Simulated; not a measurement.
Isolated molecules relaxed with PBE0-D4/def2-TZVP; ΔE leaves out vibrations. CCSD(T)/CBS is the MP2 limit (def2-TZVPP, def2-QZVPP) plus CCSD(T) − MP2 in def2-TZVPP, frozen cores. This one scheme is used for every species. Functionals use def2-TZVPP. B3LYP here is the variant with VWN-RPA as its local correlation; programs differ in this. For Se outer-core shells are correlated without core-valence functions, which leaves a few kJ/mol of doubt a bond. Scalar relativity is left out up to krypton. Each species was taken in one conformer, which may not be the lowest.

`C=C(F)[SiH2][SeH]` + NH₃ → `C=C(F)[SiH2]N` + H₂Se  (ligand exchange at the Si–Se bond)

Is it downhill or uphill in electronic energy at CCSD(T)/CBS, and by how much? (Best estimate.)

The calculation gave: Uphill: ΔE = +0.14 eV.

What do these levels give: PBE-D4, B3LYP-D4, ωB97M-V, PBE, B3LYP, MP2/def2-TZVPP, CCSD/def2-TZVPP, CCSD(T)/def2-TZVPP, MP2/def2-QZVPP, SCS-MP2/def2-QZVPP, HF/CBS(def2), CCSD/CBS(def2)? (Best estimate.)

Computed: PBE-D4 0.21, B3LYP-D4 0.11, ωB97M-V 0.09, PBE 0.19, B3LYP 0.06, MP2/def2-TZVPP 0.15, CCSD/def2-TZVPP 0.08, CCSD(T)/def2-TZVPP 0.11, MP2/def2-QZVPP 0.16, SCS-MP2/def2-QZVPP 0.11, HF/CBS(def2) -0.02, CCSD/CBS(def2) 0.12 eV.

Largest T1 diagnostic among the species: 0.012.

In def2-TZVPP, CCSD(T) changes the Hartree–Fock value by +0.11 eV (the triples alone add +0.03 eV) and MP2 changes it by +0.15 eV. The D4 term adds +0.04 eV with B3LYP and +0.02 eV with PBE0; it sums over pairs of atoms, weighted by their polarisabilities, and B3LYP, whose exchange is more repulsive, gets the larger term.

Wall times of runs on species here (3 to 11 atoms): PBE0-D4/def2-TZVPP single point (4 runs), 0.46 to 4 s each on 2 to 4 threads; B3LYP-D4/def2-TZVPP single point (4 runs), 0.81 to 6.5 s each on 2 to 4 threads; CCSD(T)/def2-QZVPP single point (2 runs), 7.5 to 10 s each on 2 threads; CCSD(T)/def2-TZVPP single point (4 runs), 1.4 s to 4.4 min each on 2 to 4 threads. They ran on AMD EPYC 7R13 or Arm Neoverse V1. The hosts were shared, so the times are rough. The program was a development build.
